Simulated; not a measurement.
Reactions of `C[Se]C(O)O`.

Gas-phase electronic energies from the program, PBE0-D4/def2-TZVP geometries. CCSD(T)/CBS adds triple-zeta CCSD(T) − MP2 to the extrapolated MP2 energy (def2 sets, frozen cores). This one scheme is used for every species. DFT in def2-TZVPP. B3LYP here is the variant with VWN-RPA as its local correlation; programs differ in this. For Ge, Se, Ti outer-core shells are correlated without core-valence functions, which leaves a few kJ/mol of doubt a bond. Scalar relativity is left out up to krypton. One conformer a species, not always the lowest.

```tsv
reaction	B3LYP-D4 (kJ/mol)	MP2/CBS(def2) (kJ/mol)	PBE-D4 (kJ/mol)	CCSD(T)/CBS(def2) (kJ/mol)
`C[Se]C(O)O` + `OBO` → `C[Se]B(O)O` + `OCO`	-84	-89	-82	-88
`C[Se]C(O)O` + `[SiH3]N[SiH2]S` → `C[Se][SiH2]S` + `OC(O)N[SiH3]`	-5	-4	-11	-5
`C[Se]C(O)O` + `BS` → `BSC(O)O` + `C[SeH]`	6	10	2	8
`C[Se]C(O)O` + `[SiH3][SeH]` → `C[Se][Se][SiH3]` + `OCO`	-60	-57	-57	-55
`C[Se]C(O)O` + `CCCN` → `CCCNC` + `OC(O)[SeH]`	37	47	36	44
`C[Se]C(O)O` + PH₃ → `C[Se]P` + `OCO`	-56	-58	-55	-56
`C[Se]C(O)O` + `[OH][GeH3]` → `OC(O)[O][GeH3]` + `C[SeH]`	-17	-6	-10	-14
`C[Se]C(O)O` + `BCl` → `C[Se]BCl` + `OCO`	-117	-123	-122	-120
`C[Se]C(O)O` + `[OH][Ti]([OH])([F])[F]` → `C[O][Ti]([OH])([F])[F]` + `OC(O)[SeH]`	42	58	43	51
```

Largest T1 diagnostic: 0.023, for `[OH][Ti]([OH])([F])[F]`.

Wall-clock times of runs on species here: CCSD(T)/def2-TZVPP single point (23 runs), 1 s to 6.8 min each. They ran on 2 to 4 threads of various AMD EPYC, Arm Neoverse and Intel Xeon processors (where recorded), plus one NVIDIA H100 GPU for 3 of the runs. Some shared hosts and GPUs; development build.
